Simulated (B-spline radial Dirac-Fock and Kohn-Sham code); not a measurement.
## X-ray lines that fill the L3 vacancy in No²⁺

System: nobelium as No²⁺, configuration [Rn] 5f14.

Calculated with a radial B-spline solver, using a relativistic independent-particle model: LDA orbitals of the hole state, radiative multipoles to third order, Auger rates from the Coulomb interaction with a continuum orbital, Dirac-Fock energies.

```csv
line,multipole,energy (eV),width (meV),share (%)
Lℓ,E1,14166.4,303,5.24
L3-M2,E2,14611.8,4.07,0.0704
L3-M3,E2,16138.6,3.79,0.0655
Lα2,E1,16819.9,432,7.47
Lα1,E1,17105.5,3790,65.5
Lβ6,E1,19747.4,78.7,1.36
Lβ15,E1,20701.8,90.2,1.56
Lβ2,E1,20775.7,839,14.5
L3-N6,E2,21204.9,1.70,0.0294
L3-N7,E2,21225.1,9.26,0.160
Lβ7,E1,21356.6,21.9,0.379
L3-O4,E1,21683.3,19.5,0.337
Lβ5,E1,21699.6,181,3.13
L3-P1,E1,21782.3,4.37,0.0756
L3-O7,E2,21846.5,1.34,0.0231
```

The listed lines hold 100.0 % of the radiative rate. The radiative width is 5.78 eV in the length form and 5.87 eV in the velocity form; the two differ because the transition energies are not eigenvalue differences of the potential that gave the orbitals.
